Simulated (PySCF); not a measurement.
Method: PBE-D3(BJ)/def2-TZVP // B3LYP-D3(BJ)/def2-TZVP in PySCF 2.14.0. Isolated molecules, 0 K electronic values unless said otherwise. One relaxed conformer stands for a flexible species; it need not be the lowest. Excitations are Tamm–Dancoff values on a coarser integration grid. The basis has no diffuse functions, so Rydberg states are missing or too high.

Reference species (SMILES): `C=N[SiH]=[SiH2]` (C–N–Si–Si torsion 168°) (neutral, multiplicity 1).

```
Quantity               Result
-------------------  --------
S1–T1 gap (TDA)       1.49 eV
HOMO–LUMO gap         2.14 eV
HOMO                 -5.19 eV
T1 excitation (TDA)   1.50 eV
```

Changed species: `N[SiH]=C=[SiH2]`.

Task: Give the shifts of the S1–T1 gap (TDA), HOMO–LUMO gap, HOMO and T1 excitation (TDA).

Result: the S1–T1 gap (TDA) drops by 1.21 eV, to 0.28 eV; the HOMO–LUMO gap rises by 0.62 eV, to 2.76 eV; the HOMO increases by 0.31 eV, to -4.88 eV; the T1 excitation (TDA) rises by 1.06 eV, to 2.56 eV.
